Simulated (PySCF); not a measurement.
Removal energies of Og from EOM-IP-GCCSD

Reference: closed-shell Og, [Rn] 5f14 6d10 7s2 7p6; one electron is removed. Calculated with PySCF 2.14, two-component X2C-1e with screened spin-orbit coupling, dyall-v3z with one added diffuse shell each of s, p, d, f type (31s30p21d14f, 324 functions); frozen [Xe] 4f14 5d10 5f14; the 286 highest virtual spinors dropped; of the others 106 kept and the rest restored at second order. No Breit or QED terms. Binding energies in eV.

```tsv
level	Koopmans	second order	EOM-CCSD
6d3/2	48.227	44.258	45.659
6d5/2	40.628	36.969	38.101
7p1/2	20.062	18.227	18.727
7p3/2	8.314	8.687	8.690
```

In EOM-CCSD the overlap with the one-orbital guess is low for 6d3/2 (weight 0.86). That can mean mixing with two-hole, one-particle states, where second order and EOM-CCSD lose accuracy, or only a rotation among the degenerate components of the shell; the terms of those configurations are not listed.

Only part of the computed levels is shown.

Where second order misses EOM-CCSD by more than 1 eV, it overshoots the relaxation and correlation of that hole or particle, which higher orders damp.

The PySCF run behind this took 26 s of wall time on 8 threads of Intel Xeon Platinum 8488C. The host was shared with other jobs. Work shared with other runs, such as the integrals, isn't counted.
